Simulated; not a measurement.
Reaction (ligand exchange at the Si–C bond): `[SiH3]C[SiH2]Br` + `ClC[TeH]` → `[SiH3][Te]CCl` + `C[SiH2]Br`

Isolated molecules relaxed with PBE0-D4/def2-TZVP; ΔE leaves out vibrations. CBS: MP2 limit from def2 TZ/QZ plus the TZ coupled-cluster correction, frozen cores. Elements past krypton have def2 core potentials. For Br, Te outer-core shells are correlated without core-valence functions, which leaves a few kJ/mol of doubt a bond. Scalar relativity is left out up to krypton. One conformer a species, not always the lowest.

```
          species  MP2/def2-QZVPP energy (Eh)
`[SiH3]C[SiH2]Br`                 -3193.44689
       `ClC[TeH]`                  -767.16526
  `[SiH3][Te]CCl`                 -1057.43826
      `C[SiH2]Br`                 -2903.19696
```

Work out ΔE.

ΔE = (-1057.43826) + (-2903.19696) − (-3193.44689) − (-767.16526) = -0.02307 Eh = -60.6 kJ/mol. CCSD(T)/CBS gives -57.1 kJ/mol.

Largest T1 diagnostic among the species: 0.010.

Wall times of runs on species here (6 to 11 atoms): MP2/def2-QZVPP single point (4 runs), 8 to 30 s each; PBE0-D4/def2-TZVP vibrational analysis (3 runs), 42 s to 2.4 min each. They ran on 2 to 4 threads of Arm Neoverse V1 (where recorded). Some hosts were shared, so the times are rough. The program was a development build.
